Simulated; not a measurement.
Problem. Name a neutral molecule of B, C, F, N, O, Si and H with HOMO energy (PBE0/def2-TZVPP) between -8.15 and -7.85 eV and HOMO–LUMO gap (ωB97M-V/def2-TZVPP) between 12.25 and 12.55 eV (PBE0-D4/def2-TZVP geometry).

Solution. `NBOC[SiH2]F` (-8.06 eV, 12.33 eV); `CBO[SiH](N)F` (-8.14 eV, 12.43 eV); `C[SiH2]OB(N)F` (-7.96 eV, 12.34 eV). Other molecules can fit too; these were computed, each in one conformer that needn't be the lowest.

Wall-clock times of runs on species here: PBE0-D4/def2-TZVP relaxation (3 runs), 14 to 32 s each. They ran on one NVIDIA H100 GPU, with 2 threads of AMD EPYC 7R13. Shared hosts and GPUs; development build.
